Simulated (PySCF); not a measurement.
Species: (H2Al-mu-NCS)2, C₂H₄Al₂N₂S₂.
Structure used (PBE0-D3(BJ)/def2-SVP), in Å, numbered top down from 1:
```xyz
12
C2H4Al2N2S2 angstrom
Al     1.3447    0.3053   -0.5212
H      1.4336    0.8446   -2.0066
H      2.5751    0.0740    0.4487
N      0.1285   -1.2556   -0.4400
C      0.2195   -2.3936   -0.8688
S      0.3343   -3.8477   -1.4164
Al    -1.3125   -0.3291    0.5560
H     -1.3703   -0.8628    2.0452
H     -2.5623   -0.1066   -0.3899
N     -0.1069    1.2403    0.4527
C     -0.2156    2.3897    0.8450
S     -0.3529    3.8587    1.3462
```

Level of theory: delta-SCF UKS SCAN, pcX-2 on the ionised atom, pcseg-1 elsewhere, spin-free X2C in PySCF. The ground state was rerun for each ionised atom, in the same mixed basis as its hole state.

```csv
ionised atom,basis functions,E(ionised) (Eh),binding energy (eV)
C5,179,-1461.47191,293.781
N4,179,-1457.37173,405.619
Al1,190,-1414.70880,1567.088
S6,190,-1381.33456,2477.976
```

Fill in the total energy of each ground state.

With binding energy = E(ionised) − E(ground) and 27.2114 eV a hartree:

```json
{"atom": "C5", "binding energy (Eh)": "10.7962", "E(ground) (Eh)": "-1472.2682"}
{"atom": "N4", "binding energy (Eh)": "14.9062", "E(ground) (Eh)": "-1472.2780"}
{"atom": "Al1", "binding energy (Eh)": "57.5894", "E(ground) (Eh)": "-1472.2982"}
{"atom": "S6", "binding energy (Eh)": "91.0639", "E(ground) (Eh)": "-1472.3985"}
```

How much do the ground-state energies differ, and what would follow from using one of them for all holes?

They run from -1472.3985 Eh (core basis on S6) to -1472.2682 Eh (on C5), 0.1303 Eh or 3.55 eV apart, though the state is the same; only basis and grid differ. Pairing the ion of C5 with the ground state of S6 would put its binding energy 3.55 eV too high.

Only 1s holes are shown. The first atom of each set that the bonding makes equivalent was ionised and stands for the set. One conformer (not necessarily the lowest) at the PBE0-D3(BJ)/def2-SVP geometry, without solvent, vibrations or thermal averaging.

The PySCF run behind this (12 atoms in its input) needed 48 s on one thread of Arm Neoverse V2, with a peak memory of 0.68 GiB. The host was shared, so the time is rough.
